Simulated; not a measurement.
Program: an electronic-structure code. Geometries: PBE0-D4/def2-TZVP. ΔE: electronic, gas phase. CCSD(T)/CBS adds triple-zeta CCSD(T) − MP2 to the extrapolated MP2 energy (def2 sets, frozen cores). This one scheme is used for every species. DFT in def2-TZVPP. B3LYP here is the variant with VWN-RPA as its local correlation; programs differ in this. For Ge outer-core shells are correlated without core-valence functions, which leaves a few kJ/mol of doubt a bond. Scalar relativity is left out up to krypton. Each species was taken in one conformer, which may not be the lowest.

`O[SiH2][SiH2][GeH3]` + CH₃OH → `CO[SiH2][GeH3]` + silanol  (cleavage of the Si–Si bond)

Q: Is it downhill or uphill in electronic energy at CCSD(T)/CBS, and by how much? (An estimate is asked.)

A: the program gave: Downhill: ΔE = -0.82 eV.

Q: What do these levels give: r2SCAN-D4, PBE0-D4, B3LYP-D4, ωB97X-V, B2PLYP, r2SCAN, B3LYP, MP2/def2-TZVPP, MP2/def2-QZVPP, HF/CBS(def2), MP2/CBS(def2), CCSD/CBS(def2)? (An estimate is asked.)

A: Computed: r2SCAN-D4 -0.78, PBE0-D4 -0.65, B3LYP-D4 -0.83, ωB97X-V -0.81, B2PLYP -0.89, r2SCAN -0.78, B3LYP -0.85, MP2/def2-TZVPP -0.90, MP2/def2-QZVPP -0.90, HF/CBS(def2) -1.06, MP2/CBS(def2) -0.89, CCSD/CBS(def2) -0.85 eV.

Largest T1 diagnostic among the species: 0.012.

In def2-TZVPP, CCSD(T) changes the Hartree–Fock value by +0.21 eV (the triples alone add +0.03 eV) and MP2 changes it by +0.14 eV. From PBE to PBE0 (25 % exact exchange), in def2-TZVPP and without D4, ΔE moves by −0.05 eV.

Wall times of runs on species here (6 to 12 atoms): PBE0-D4/def2-TZVPP single point (4 runs), 1 to 3.7 s each; wB97X-V/def2-TZVPP single point (4 runs), 3 to 9.5 s each; PBE0-D4/def2-TZVP relaxation (4 runs), 6 to 70 s each; CCSD(T)/def2-TZVPP single point (4 runs), 5.5 s to 3.8 min each. They ran on 2 to 4 threads of Arm Neoverse V1 or Arm Neoverse V2 (where recorded). Some hosts were shared with other jobs. The program was a development build.
